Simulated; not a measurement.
Pr XLI, 19 electrons, occupied as [Ar] 4d1 (not the ground configuration). Method: scalar-relativistic Kohn-Sham, LDA (Slater exchange, Perdew-Zunger correlation), spin-polarised, spherical densities, finite nucleus; open shells are filled with parallel spins first (spin-orbit coupling, left out, can overturn this in heavy ions); Fermi nuclear charge, rms radius 4.8919 fm; computed with a radial shooting solver on a logarithmic mesh with Libxc functionals.

Unscreened Slater integrals over Kohn-Sham orbitals (cm^-1). They are taken over the spin-up orbitals.

| integral | value |
|---|---|
| F0(4d,4d) | 425180 |
| F2(4d,4d) | 215270 |
| F4(4d,4d) | 147260 |
| F0(4d,3p) | 520650 |
| F2(4d,3p) | 173050 |
| G1(4d,3p) | 44786 |
| G3(4d,3p) | 46245 |
| F0(4d,3s) | 517340 |
| G2(4d,3s) | 46877 |
| F0(4d,2p) | 611870 |
| F2(4d,2p) | 112710 |
| G1(4d,2p) | 104090 |
| G3(4d,2p) | 62312 |
| F0(3p,3p) | 804250 |
| F2(3p,3p) | 403490 |
| F0(3p,3s) | 792040 |
| G1(3p,3s) | 512830 |
| F0(3p,2p) | 1065500 |
| F2(3p,2p) | 270690 |
| G0(3p,2p) | 107820 |
| G2(3p,2p) | 118940 |
| F0(3s,3s) | 782420 |
| F0(3s,2p) | 1025600 |
| G1(3s,2p) | 105420 |
| F0(2p,2p) | 2230600 |
| F2(2p,2p) | 1058500 |

Derived for the open shells (J is the average intra-shell exchange parameter used in DFT+U). 4d: Racah B = F2/49 - 5 F4/441 = 2724 cm^-1, C = 35 F4/441 = 11690 cm^-1, C/B = 4.29, F4/F2 = 0.684, J = (F2 + F4)/14 = 25900 cm^-1.

Time and hardware: the run behind this needed 0.11 s (wall time) on one thread of AMD EPYC 7R43. The host was shared, so the time is rough.
